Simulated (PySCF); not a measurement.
**How methods differ on the ionisation energy of Es⁹⁰⁺**

Es⁹⁰⁺ [He] 2s2 2p5 [2p1/2^2 2p3/2^3, M_J = 3/2] → Es⁹¹⁺ [He] 2s2 2p4 [2p1/2^2 2p3/2^2, M_J = 2], as a difference of total energies. Calculation: PySCF 2.14, in an even-tempered Gaussian basis (16 s from 94 bohr⁻², ratio 2.4; 14 p from 120 bohr⁻², ratio 2.4; 5 d from 410 bohr⁻², ratio 2.6; 4 f from 610 bohr⁻², ratio 2.6); the two-component X2C-1e Hamiltonian. Correlated levels: nothing frozen; the 26 highest virtual spinors dropped. "Screened" scales the spin-orbit matrix elements by Boettger's factors to mimic the two-electron term; Breit and QED terms are absent.

| method | ionisation energy (eV) |
| --- | --- |
| GHF (spin-free) | 31609.5 |
| GMP2 (spin-free) | 31611.5 |
| GHF (screened spin-orbit) | 30185.3 |
| GMP2 (screened spin-orbit) | 30187.1 |

For this ion Breit and QED terms and the two-electron picture change, all absent here, outweigh the correlation shift from GHF to GMP2.

The spin-free rows relax to the high-spin LS determinant and lack the spin-orbit shift.

The labels give the starting determinants; with spin-orbit coupling the two ends relaxed to ⟨J²⟩ = 3.75, ⟨L²⟩ = 2.10, ⟨S²⟩ = 0.85 and ⟨J²⟩ = 6.00, ⟨L²⟩ = 3.39, ⟨S²⟩ = 1.41.

For comparison: 30100 ± 300 eV (theoretical estimate listed by NIST; NIST Atomic Spectra Database, ionization energies).
